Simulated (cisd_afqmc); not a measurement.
Input (AFQMC/CISD/cc-pVDZ; cisd_afqmc is a phaseless AFQMC code with CISD trial states that reads the integrals written by the unnamed code):

Unnamed-code input:
```python
import cisd_afqmc

open("ham.yaml", "w").write("""\
crystal:
  periodic: [false, false, false]
  atoms:
    - {symbol: O, position_ang: [0.41162983, 0.63524346, 0.87297089]}
    - {symbol: C, position_ang: [-0.24278565, 0.03305893, -0.06812575]}
    - {symbol: O, position_ang: [-0.13299311, -0.77931503, -0.91107573]}
    - {symbol: H, position_ang: [-0.77237977, 0.95421898, 0.71359323]}
basis:
  gaussian:
    orbitals: cc-pVDZ
magnetization: {spin_polarized: true, initial_magnetization: 1}
correlation: {method: ccsd, electrons: outside_noble_gas, hamiltonian_folder: ham}
""")
rep = cisd_afqmc.dft("ham.yaml")
e_ccsd = rep["correlation"]["coupled_cluster"]["energy"]["hartree"]
out = cisd_afqmc.run("ham", e_ccsd, trial="CISD", walkers=2000, populations=1, threads=12, dt=0.005, steps=40, early=24, settle=10, least=100,
    cut=5e-5, rank_cut=2e-4, target=0.0004, seconds=1000, seed=4, memory=62639, gpu=True)
```

Output:

```
orbitals 44, occupied [9, 8], factors 258 of 432, rank of the doubles 327 of 603
E(HF) = -188.067586
E(CCSD) on the cut factors = -188.569796, shift to the whole factors -0.000004
Energy of the trial state on the determinant = -188.569807
  tau behind 7.2 of longer steps, mean of the populations' last blocks
   2.0  -188.59105
   4.0  -188.59414
   6.0  -188.59025
   8.0  -188.59087
  10.0  -188.58960
  12.0  -188.59075
  14.0  -188.59060
  16.0  -188.59180
  18.0  -188.58927
  20.0  -188.59195
  22.0  -188.59175
blocks 100 (0 outliers left out), error by blocks joined: 1: 0.00023, 2: 0.00028, 4: 0.00034, 8: 0.00040
E(AFQMC/CISD) = -188.59110 +/- 0.00040
```

The determinant is spin-contaminated: <S^2> is 0.79, 0.04 over the pure value.
